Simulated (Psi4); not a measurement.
Psi4 was given this input:
```
memory 2 GB

molecule {
1 1
  C     1.25797872    0.12602999    0.41916556
  C     0.09546177    0.00580433    0.03329170
  C    -1.16600528   -0.11676867   -0.38853805
  H     2.26494815    0.24117708    0.74906539
  H    -1.66396864    0.70751037   -0.89936708
  H    -1.72559073   -1.03908139   -0.23321361
}

set basis cc-pvdz

energy('ccsd(t)')
print_variables()
```

Q: Give the number of basis functions at the level CCSD(T)/cc-pVDZ run with Psi4.

A: 57

Q: Give the coupled-cluster correlation energy (without the perturbative part) at the level CCSD(T)/cc-pVDZ.

A: -0.3876 Eh

Q: Predict the total energy from CCSD(T)/cc-pVDZ.

A: -115.3640 Eh

Q: Estimate the nuclear repulsion energy that CCSD(T)/cc-pVDZ returns for this input.

A: 53.7033 Eh

Q: What is the computed MP2 correlation energy (CCSD(T)/cc-pVDZ)?

A: -0.3588 Eh
